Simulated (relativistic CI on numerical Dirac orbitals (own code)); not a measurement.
# One change at a time: Cm LIX

Base calculation: Dirac-Coulomb-Breit CI, separate exchange-only KLI orbitals for each configuration, model QED, unscaled Slater integrals.

CI space (outside the closed core [Ar] 3d10): 4s²4p⁶4d², 4s²4p⁶4d4f, 4s²4p⁵4d³, 4s²4p⁵4d²4f, 4s4p⁶4d³, 4s4p⁶4d²4f, 4s²4p⁶4f5s, 4s²4p⁶4d5s, 4s²4p⁶4d5p, 4s²4p⁶4d5d, 4s²4p⁵4d²5s, 4s²4p⁶4d5f, 4s²4p⁶4d5g, 4s²4p⁶5s5p, 4s4p⁶4d²5s, 4s²4p⁶4d6s, 4s²4p⁶4d6d, 4s²4p⁶4d6g, 4s²4p⁶4f², 4s²4p⁵4f³, 4s4p⁶4f³, 4p⁶4d⁴, 4p⁵4d⁵, 4p⁵4d⁴4f, 4s²4p⁶4f5p, 4s²4p⁵4f²5p, 4s4p⁶4f²5p, 4s²4p⁶5s², 4s²4p⁵4f5s², 4s4p⁶4f5s², 4s²4p⁶5p², 4s²4p⁵4f5p², 4s4p⁶4f5p², 4p⁶4d³5s, 4p⁵4d⁴5s, 4p⁵4d³4f5s, 4s4p⁶4d5s², 4s4p⁵4d4f5s², 4p⁶4d4f5s². Double excitations out of closed p, d and f shells are left out; levels of such configurations are missing from the list, as are those of other unlisted configurations, and high levels can miss mixing partners. These lack a partner that the ground configuration has and come out too high: 4s²4p⁵4d²5s, 4s4p⁶4d²5s.

Variants: (1) P86 correlation estimate; (2) one mean potential for all configurations; (3) only the first 3 configurations. Shifts of the energy above 4s²4p⁶4d² ³F2, in eV, for the lowest level and the first level of each name with at least 55 % of one term (blank where a level changes its place among those of its configuration and J or its character, or is not in the variant):

| Level | Base | Δ(1) | Δ(2) | Δ(3) |
| --- | --- | --- | --- | --- |
| 4s²4p⁶4d² ³F2 | 0.000 | 0.000 | 0.000 | 0.000 |
| 4s²4p⁶4d² ³P0 | 13.461 | -0.001 | +0.001 | +0.242 |
| 4s²4p⁶4d² ³F3 | 72.358 | +0.001 | +0.002 | -0.026 |
| 4s²4p⁶4d² ³P1 | 80.453 | 0.000 | +0.003 | +0.349 |
| 4s²4p⁶4d² ¹G4 | 80.536 | +0.001 | +0.002 | +0.273 |
| 4s²4p⁶4d² ³F4 | 149.374 | +0.001 | +0.004 | +0.109 |
| 4s²4p⁶4d² ¹S0 | 168.286 | -0.004 | +0.006 | -0.149 |
| 4s²4p⁶4d4f ³H°4 | 359.852 | +2.086 | -0.265 | -3.603 |
| 4s²4p⁵4d³ ³P°1 | 393.946 | +0.241 | -0.107 | -3.607 |
| 4s²4p⁵4d³ ³I°7 | 394.714 | +0.235 | -0.106 | -3.168 |

At this charge energies of transitions that change n are usually good to better than 1 %, and those within a shell (Δn = 0) to a few per cent.

Ionisation energy from the two ground configurations alone: base 3678.74 eV; P86 correlation estimate 3680.81 eV. The NIST ASD value (theoretical) is 3679 eV.

LS names give the leading component of a level, which can be under half, so a name can repeat, a term be missing and a line seem to break the LS rules.

Cost: 4 timed runs behind this took 0.38 to 23 s of wall time each, on one thread of Arm Neoverse N1. The hosts were shared with other jobs, which can slow a run.
